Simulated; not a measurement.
Task: Rn5+, configuration [Hg] 6p1. Method: Dirac Kohn-Sham, LDA (Slater exchange, Perdew-Wang correlation), spin-unpolarised, spherical densities, point nucleus; open shells fill j = l - 1/2 first; computed with a radial shooting solver on a logarithmic mesh with Libxc functionals. Some entries of the table are withheld. Estimate them.

| orbital | occ. | eigenvalue (hartree) | <r> (bohr) |
|---|---|---|---|
| 1s1/2 | 2 | -3617.526 | 0.01504 |
| 2s1/2 | 2 | -659.8459 | 0.06252 |
| 2p1/2 | 2 | -634.9642 | 0.05104 |
| 2p3/2 | 4 | -533.9439 | 0.06047 |
| 3s1/2 | 2 | -163.3574 | 0.1626 |
| 3p1/2 | 2 | (1) | 0.1533 |
| 3p3/2 | 4 | (2) | 0.1704 |
| 3d3/2 | 4 | -110.9153 | (3) |
| 3d5/2 | 6 | -106.1306 | (4) |
| 4s1/2 | 2 | -40.49204 | 0.3566 |
| 4p1/2 | 2 | -35.52722 | 0.3564 |
| 4p3/2 | 4 | -29.77421 | 0.3918 |
| 4d3/2 | 4 | -21.73968 | 0.3925 |
| 4d5/2 | 6 | -20.66801 | 0.4036 |
| 4f5/2 | 6 | -10.16782 | (5) |
| 4f7/2 | 8 | -9.90870 | (6) |
| 5s1/2 | 2 | -9.45224 | 0.7680 |
| 5p1/2 | 2 | -7.64633 | (7) |
| 5p3/2 | 4 | -6.42873 | (8) |
| 5d3/2 | 4 | -3.83365 | 1.044 |
| 5d5/2 | 6 | -3.66614 | 1.076 |
| 6s1/2 | 2 | -2.69617 | 1.713 |
| 6p1/2 | 1 | -2.19378 | 1.897 |
| 6p3/2 | 0 | -1.97941 | 2.069 |

Result: 
(1) 3p1/2 eigenvalue (hartree): -152.0770
(2) 3p3/2 eigenvalue (hartree): -129.2316
(3) 3d3/2 <r> (bohr): 0.1475
(4) 3d5/2 <r> (bohr): 0.1527
(5) 4f5/2 <r> (bohr): 0.4042
(6) 4f7/2 <r> (bohr): 0.4100
(7) 5p1/2 <r> (bohr): 0.8093
(8) 5p3/2 <r> (bohr): 0.8930

Run time: the calculation behind this took 0.24 s of wall time on one thread (processor not recorded).
